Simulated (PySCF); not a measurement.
HAlI2O, singlet, at a GFN2-xTB geometry (such geometries of metal compounds can be far from the true shape) (all electrons, no relativity); CASSCF(10,9)/STO-3G (PySCF).

A correct input:

The PySCF input:
```python
from pyscf import gto, scf, mcscf
import numpy

mol = gto.M(
    atom='''
Al    0.72779501   -0.18221417    0.49166286
I    -1.18319245   -1.80917164    0.47208599
I     0.64164226    1.94475668   -0.83793092
O     2.05254920   -0.51388584    1.38660226
H     2.82043130   -0.70613640    1.90534601
''',
    basis='sto-3g',
    verbose=3,
)

mf = scf.RHF(mol)
mf.kernel()
mc = mcscf.CASSCF(mf, 9, 10)
mc.fix_spin_(ss=0.0)
mc.kernel()
occ = numpy.linalg.eigvalsh(mc.fcisolver.make_rdm1(mc.ci, mc.ncas, mc.nelecas))[::-1]
ss = mc.fcisolver.spin_square(mc.ci, mc.ncas, mc.nelecas)[0]
print('natural occupations', occ.round(4), ' <S^2>', round(ss, 4))
```

It converges to -14015.03234 Eh.

Edit:
```diff
 mf.kernel()
-mc = mcscf.CASSCF(mf, 9, 10)
+mc = mcscf.CASSCF(mf, 9, 11)
 mc.fix_spin_(ss=0.0)
```

**Question.** What happens when this is run?

**Answer.** The active electrons leave an odd number for the core. The run stops with an error: `AssertionError`.

Edit:
```diff
 mf.kernel()
-mc = mcscf.CASSCF(mf, 9, 10)
+mc = mcscf.CASSCF(mf, 10, 9)
 mc.fix_spin_(ss=0.0)
```

**Question.** What happens when this is run?

**Answer.** The numbers of orbitals and electrons are swapped; PySCF takes orbitals first. The run stops with an error: `AssertionError`.
